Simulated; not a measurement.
# Energy profile

The step: CH₆BNO₂ ([CH3][NH][B]([OH])[OH]) + H₂ → BH₃O₂ ([OH][BH][OH]) + CH₅N ([CH3][NH2]) (still joined by a long B–N bond); bonds formed: B1–H7, N2–H6; bonds broken: H6–H7; bonds weakened to dative contacts: B1–N2 (atoms numbered as in the saddle structure below).

| atom | x (Å) | y (Å) | z (Å) |
| --- | --- | --- | --- |
| B1 | -0.0535 | 0.8806 | -0.3937 |
| N2 | -0.2914 | -0.1616 | 0.7537 |
| C3 | -0.0667 | -1.5723 | 0.5201 |
| O4 | 0.2142 | 0.4572 | -1.6954 |
| O5 | -0.9159 | 1.9521 | -0.2219 |
| H6 | 0.7782 | 0.5697 | 0.8510 |
| H7 | 1.2946 | 1.2392 | 0.2259 |
| H8 | -1.1093 | 0.0525 | 1.3091 |
| H9 | 0.9429 | -1.7169 | 0.1228 |
| H10 | -0.1300 | -2.1350 | 1.4530 |
| H11 | -0.7725 | -1.9967 | -0.1995 |
| H12 | 0.9573 | -0.1412 | -1.7748 |
| H13 | -0.8480 | 2.5723 | -0.9502 |

Electronic energies by CCSD(T) at an estimated basis limit (MP2 extrapolated from triple and quadruple zeta, plus CCSD(T) − MP2 in triple zeta), on PBE0-D4/def2-TZVP structures; CH₈BNO₂, singlet; no counterpoise correction. Computed with an electronic-structure code (basis: def2-TZVPP and def2-QZVPP); correlated methods freeze the cores. Extrapolation: Hartree–Fock as exp(−7.88 √X), correlation as X^−2.97.

Problem. Give the profile in kJ/mol, counted from the separated reactants. (An estimate is asked for; the value comes from the calculation.)

Solution. The calculation gives:
```json
{"point": "separated: CH₆BNO₂ (linked as [CH3][NH][B]([OH])[OH]; B1, N2, C3, O4, O5, H8, H9, H10, H11, H12, H13; singlet) + H₂ (H6, H7; singlet)", "kJ/mol": "0.0"}
{"point": "start structure", "kJ/mol": "-3.0"}
{"point": "saddle", "kJ/mol": "213.1"}
{"point": "end structure", "kJ/mol": "36.7"}
{"point": "separated: BH₃O₂ (linked as [OH][BH][OH]; B1, O4, O5, H7, H12, H13; singlet) + CH₅N (linked as [CH3][NH2]; N2, C3, H6, H8, H9, H10, H11; singlet)", "kJ/mol": "70.5"}
```

T1 diagnostic: at most 0.013.

For scale, one of the runs: CCSD(T)/def2-TZVPP, 267 basis functions, launched by `dft run in.yaml --threads 8 --pin off --events-out ev --progress --plain --max-ram 19148MiB`. The run took 69 s on 8 CPU threads of a Oxide Virtual Turin-like (shared host), with 7.4 GiB of host memory at its peak.
